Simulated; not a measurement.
`CC[O][AlH2]` + `C=C[Si](O)(O)O` → `C=[CH][AlH2]` + `CCO[Si](O)(O)O`  (redistribution)

Calculated with an electronic-structure code (gas phase, PBE0-D4/def2-TZVP geometries, no zero-point term in ΔE). CCSD(T)/CBS adds triple-zeta CCSD(T) − MP2 to the extrapolated MP2 energy (def2 sets, frozen cores). Functionals use def2-TZVPP. Each species was taken in one conformer, which may not be the lowest.

Q: Is it downhill or uphill in electronic energy at CCSD(T)/CBS, and by how much? (Estimate.)

A: the program gave: Uphill: ΔE = +17.4 kJ/mol.

Q: What do these levels give: r2SCAN-D4, ωB97M-V, PBE0, CCSD/def2-TZVPP, MP2/CBS(def2), CCSD/CBS(def2)? (Best estimate.)

A: Computed: r2SCAN-D4 19.2, ωB97M-V 17.3, PBE0 19.3, CCSD/def2-TZVPP 16.0, MP2/CBS(def2) 19.9, CCSD/CBS(def2) 16.4 kJ/mol.

Largest T1 diagnostic among the species: 0.012.

In def2-TZVPP, CCSD(T) changes the Hartree–Fock value by +7.9 kJ/mol (the triples alone add +1.0 kJ/mol) and MP2 changes it by +10.5 kJ/mol. From PBE to PBE0 (25 % exact exchange), in def2-TZVPP and without D4, ΔE moves by −5.7 kJ/mol.

Wall times of runs on species here: PBE0-D4/def2-TZVP vibrational analysis (3 runs), 1.8 to 3.7 min each. They ran on 2 to 4 threads of Arm Neoverse V1 (where recorded). Some shared hosts; development build.
